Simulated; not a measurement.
Geometry (Å), basis def2-TZVPD:
```xyz
3

Ti     0.09303     0.06605     0.12340
O      1.12834     0.14713    -1.24415
O     -1.38417    -0.32877     0.90482
```

Output of a run of the program:

```
Functional definition: PBE-QIDH
integrals: 0.12 GiB planned
931 factors; integrals over basis functions are off by at most 5.1e-4 eV
mean field: 0.70 GiB planned
mean field evaluation 1: about -27175.1680 eV, gradient 4.9e1 eV
mean field evaluation 2: about -27175.2132 eV, gradient 4.9e1 eV
mean field evaluation 4: about -27183.6021 eV, gradient 2.4e1 eV
mean field evaluation 8: about -27185.6271 eV, gradient 8.0e-1 eV
mean field evaluation 16: about -27186.5284 eV, gradient 7.7e0 eV
mean field evaluation 32: about -27186.8525 eV, gradient 2.7e-2 eV
mean field evaluation 64: about -27186.8534 eV, gradient 2.2e-2 eV
mean field evaluation 96: about -27186.8529 eV, gradient 7.5e-2 eV
mean field evaluation 128: about -27186.8528 eV, gradient 1.4e-1 eV
mean field -27186.85343928 eV, -999.0984359824 hartree, gradient 1.9e-6 eV, S^2 2.122529; 7 other end points of the search recorded, 0 dependent functions left out
11 core orbitals not correlated
reference -27186.85345503 eV, -999.0984365612 hartree; 9, 7 occupied and 108, 110 virtual orbitals, 931 factors
second order -18.20856117 eV of doubles, -0.00000000 eV of singles
Total energy: -27192.92297542 eV, -999.3214873214 hartree
```

Q: Write an input that produces this run.

A: Several could match; the one computed here: 
Input:
```yaml
crystal:
  periodic: [false, false, false]
  atoms:
    - {symbol: Ti, position_ang: [0.09302987, 0.06605269, 0.12339503]}
    - {symbol: O, position_ang: [1.12833587, 0.14712861, -1.24415448]}
    - {symbol: O, position_ang: [-1.38416803, -0.32877350, 0.90481816]}
basis:
  gaussian:
    orbitals: def2-TZVPD
hamiltonian:
  xc: {name: PBE-QIDH}
magnetization: {spin_polarized: true, initial_magnetization: 2}
correlation: {electrons: outside_noble_gas}
```

The spin state, a triplet, was set by rule; other spins were not relaxed. It is an excited state: the ground state of the TiO2 molecule is a closed-shell singlet.

The determinant is spin-contaminated: <S^2> is 2.12 against 2.00 for a pure state.
